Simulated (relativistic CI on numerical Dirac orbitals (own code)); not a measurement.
## Bk³⁹⁺: sensitivity of the levels to the model

Base calculation: Dirac-Coulomb-Breit CI, KLI orbitals optimised for each configuration, a model potential for QED, unscaled Slater integrals.

Configurations in the expansion (outside the closed core [Ar] 3d10): 4s2 4p6 4d10 4f12, 4s2 4p6 4d9 4f13, 4s2 4p6 4d10 4f11 5s, 4s2 4p6 4d8 4f14, 4s2 4p6 4d10 4f10 5s2, 4s2 4p6 4d10 4f11 5p, 4s2 4p5 4d10 4f13, 4s2 4p6 4d10 4f10 5s 5p, 4s2 4p6 4d9 4f12 5s, 4s 4p6 4d10 4f13, 4s2 4p4 4d10 4f14, 4s2 4p6 4d10 4f11 5f, 4s2 4p6 4d8 4f13 5s, 4s2 4p6 4d10 4f11 6p, 4p6 4d10 4f14, 4s 4p6 4d9 4f14. Levels of other configurations are missing.

The lowest level and the first level of each name with at least 55 % of one term (blank where a level has no safe partner in the second run):

```csv
Level,Base (cm⁻¹),Shift (cm⁻¹)
4s2 4p6 4d10 4f12 3H_6,0,0
4s2 4p6 4d10 4f12 3F_4,13498,+1685
4s2 4p6 4d10 4f12 3H_5,125350,-60
4s2 4p6 4d10 4f12 3P_0,143317,+7206
4s2 4p6 4d10 4f12 3F_3,146320,+1388
4s2 4p6 4d10 4f12 3P_2,191310,+2863
4s2 4p6 4d10 4f12 1I_6,205726,+176
4s2 4p6 4d10 4f12 3P_1,222437,+3949
4s2 4p6 4d10 4f12 3H_4,264602,+608
4s2 4p6 4d10 4f12 1S_0,418434,+9648
4s2 4p6 4d10 4f11 5s 5I°_8,2054580,+254
4s2 4p6 4d10 4f11 5s 3I°_7,2073635,+256
4s2 4p6 4d10 4f11 5s 3D°_3,2168599,+4466
4s2 4p6 4d10 4f11 5s 5I°_7,2181805,+237
```

At this charge energies of transitions that change n are usually good to better than 1 %, and those within a shell (Δn = 0) to a few per cent. Terms inside the open d or f shell come out 10 to 20 % too wide with unscaled integrals.

**Question.** One thing was changed in a second run, which moved the levels as shown. Which?
A. one mean potential for all configurations
B. configuration mixing switched off
C. QED terms removed
D. Breit term removed

**Answer.** B. Configuration mixing switched off. Without mixing, levels that were pushed by configurations of the same parity and J return to their single-configuration places.

LS names give the leading component of a level, which can be under half, so a name can repeat, a term be missing and a line seem to break the LS rules.

Timing: two timed runs behind this took 2.6 s of wall time each, on one thread (processor not recorded).
